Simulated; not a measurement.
Au(CO)(SeMe) (C₂H₃AuOSe). Charge 0, multiplicity 1. Geometry PBE-D4/def2-SVP, that of the neutral singlet.

Cartesian coordinates in Å:
```
Au 1.4798 -0.4487 0.0947
C 2.9355 -0.1923 1.3448
O 3.7846 -0.0213 2.1035
Se -0.2972 -0.7898 -1.4870
C -1.7615 0.2277 -0.6186
H -2.0020 -0.1945 0.3735
H -2.6396 0.1219 -1.2831
H -1.4996 1.2971 -0.5277
```

In the def2 sets Au takes a core potential; there is no spin–orbit coupling.

Task: Estimate the orbital energies around the gap (eV) with PBE-D4/def2-TZVP, r2SCAN-D4/def2-TZVP, PBE0-D4/def2-TZVP.

Result: 
```json
{"orbital": "HOMO−5", "PBE-D4/def2-TZVP": "-8.32", "r2SCAN-D4/def2-TZVP": "-8.64", "PBE0-D4/def2-TZVP": "-9.91"}
{"orbital": "HOMO−4", "PBE-D4/def2-TZVP": "-8.22", "r2SCAN-D4/def2-TZVP": "-8.60", "PBE0-D4/def2-TZVP": "-9.91"}
{"orbital": "HOMO−3", "PBE-D4/def2-TZVP": "-8.20", "r2SCAN-D4/def2-TZVP": "-8.56", "PBE0-D4/def2-TZVP": "-9.59"}
{"orbital": "HOMO−2", "PBE-D4/def2-TZVP": "-7.79", "r2SCAN-D4/def2-TZVP": "-8.08", "PBE0-D4/def2-TZVP": "-8.97"}
{"orbital": "HOMO−1", "PBE-D4/def2-TZVP": "-6.63", "r2SCAN-D4/def2-TZVP": "-6.83", "PBE0-D4/def2-TZVP": "-7.54"}
{"orbital": "HOMO", "PBE-D4/def2-TZVP": "-5.18", "r2SCAN-D4/def2-TZVP": "-5.35", "PBE0-D4/def2-TZVP": "-6.05"}
{"orbital": "LUMO", "PBE-D4/def2-TZVP": "-3.18", "r2SCAN-D4/def2-TZVP": "-3.05", "PBE0-D4/def2-TZVP": "-2.36"}
{"orbital": "LUMO+1", "PBE-D4/def2-TZVP": "-2.93", "r2SCAN-D4/def2-TZVP": "-2.82", "PBE0-D4/def2-TZVP": "-2.15"}
{"orbital": "LUMO+2", "PBE-D4/def2-TZVP": "-0.72", "r2SCAN-D4/def2-TZVP": "-0.39", "PBE0-D4/def2-TZVP": "0.18"}
{"orbital": "LUMO+3", "PBE-D4/def2-TZVP": "-0.53", "r2SCAN-D4/def2-TZVP": "-0.18", "PBE0-D4/def2-TZVP": "0.41"}
{"orbital": "LUMO+4", "PBE-D4/def2-TZVP": "0.13", "r2SCAN-D4/def2-TZVP": "0.55", "PBE0-D4/def2-TZVP": "0.84"}
{"orbital": "LUMO+5", "PBE-D4/def2-TZVP": "0.65", "r2SCAN-D4/def2-TZVP": "1.06", "PBE0-D4/def2-TZVP": "1.30"}
{"orbital": "β HOMO", "PBE-D4/def2-TZVP": "-5.18", "r2SCAN-D4/def2-TZVP": "-5.35", "PBE0-D4/def2-TZVP": "-6.05"}
{"orbital": "β LUMO", "PBE-D4/def2-TZVP": "-3.18", "r2SCAN-D4/def2-TZVP": "-3.05", "PBE0-D4/def2-TZVP": "-2.36"}
```

Wall times with 8 atoms in the input: PBE-D4/def2-TZVP single point, 7 s; PBE0-D4/def2-TZVP single point, 16 s; r2SCAN-D4/def2-TZVP single point, 18 s. They ran on 2 threads of Arm Neoverse V1. Launch command: `dft run in.yaml --threads 2 --pin off --events-out ev --progress --plain --max-ram 4352MiB`. This isn't a like-for-like benchmark. The hosts were shared, and the program was a development build.
